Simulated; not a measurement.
Reactions of C₂H₇GaS (`[CH3][GaH][CH2]S`).

Computed with an electronic-structure code on PBE0-D4/def2-TZVP structures; ΔE is electronic, products minus reactants. CCSD(T)/CBS adds triple-zeta CCSD(T) − MP2 to the extrapolated MP2 energy (def2 sets, frozen cores). This one scheme is used for every species. For Ga outer-core shells are correlated without core-valence functions, which leaves a few kJ/mol of doubt a bond. Scalar relativity is left out up to krypton. Each species was taken in one conformer, which may not be the lowest. Close contacts that the SMILES don't draw, and that count in the energies: S···Ga 2.67 Å in `[CH3][GaH][CH2]S`; B···O 1.69 Å in `OCBBCl`; O···Ga 2.46 Å in `[CH3][GaH][BH]CO`; S···Ga 2.77 Å in `[F][GaH][CH2]S`.

| reaction | MP2/CBS(def2) (eV) | CCSD(T)/CBS(def2) (eV) |
| --- | --- | --- |
| `[CH3][GaH][CH2]S` + `C=NC=O` → `C=[N][GaH][CH3]` + `O=CCS` | -0.12 | -0.13 |
| `[CH3][GaH][CH2]S` + `OCBBCl` → `[CH3][GaH][BH]CO` + `SCBCl` | -0.12 | -0.19 |
| `[CH3][GaH][CH2]S` + `N=CF` → `[F][GaH][CH2]S` + `CC=N` | -1.20 | -1.18 |
| `[CH3][GaH][CH2]S` + H–F → `[CH3][GaH][CH2]F` + H₂S | 0.91 | 0.76 |
| `[CH3][GaH][CH2]S` + `NB1CS1` → `[CH3][GaH][B]1CS1` + `NCS` | 1.87 | 1.78 |
| `[CH3][GaH][CH2]S` + `F[Si](F)(F)F` → `[CH3][GaH][F]` + `F[Si](F)(F)CS` | 0.53 | 0.49 |
| `[CH3][GaH][CH2]S` + CH₃OH → `C[O][GaH][CH3]` + CH₃SH | -0.67 | -0.69 |
| `[CH3][GaH][CH2]S` + `BN(C)CC` → `CC[N](C)[GaH][CH3]` + `BCS` | 1.07 | 1.06 |

Largest T1 diagnostic: 0.016, for `C=NC=O`.

Wall times of runs on species here (2 to 18 atoms): PBE0-D4/def2-TZVP relaxation (25 runs), 0.6 s to 2 min each on 2 to 4 threads, plus one NVIDIA H100 GPU for 2 of the runs; PBE0-D4/def2-TZVP vibrational analysis (19 runs), 1.2 s to 17 min each on 2 to 4 threads. They ran on various AMD EPYC, Arm Neoverse and Intel Xeon processors (where recorded). Some hosts and some GPUs were shared, so the times are rough. The program was a development build.
